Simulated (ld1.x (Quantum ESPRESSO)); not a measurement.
## P (Z = 15): RRKJ pseudisation with PBEsol, scalar-relativistic reference atom.

| Property | Result |
| --- | --- |
| Element | phosphorus (P) |
| Generator | ld1.x (Quantum ESPRESSO) 7.5 |
| Type | norm-conserving RRKJ (Kleinman–Bylander form) |
| Functional | PBEsol |
| Relativity | scalar-relativistic |
| Frozen core | [Ne] |
| Valence charge | 5 |
| Reference configuration | 3s2 3p3 |
| Partial waves | 3s (bound): rc 1.05 bohr; 3p (bound): rc 1.75 bohr |
| Local potential | all-electron potential smoothed inside 1.15 bohr (lloc = -2) |
| Core correction | none |
| rho0 | 0.02 |

All-electron outer shells of the reference configuration (PBEsol, scalar-relativistic, ld1.x):

```
shell  level (eV)  outermost node (bohr)  outermost maximum (bohr)
   2s     -173.57                   0.14                      0.42
   2p     -124.33                      –                      0.36
   3s      -13.92                   0.66                      1.58
   3p       -5.48                   0.64                      1.83
```

Q: Is a potential produced?

A: No. ld1.x (Quantum ESPRESSO) 7.5 stopped with "compute_chi: n is too large": the Bessel-function wave could not be built (negative determinant in compute_phi), and the routine for χ then failed on it.

Time and hardware: the calculation behind this lasted 0.05 s of wall time on one thread (processor not recorded).
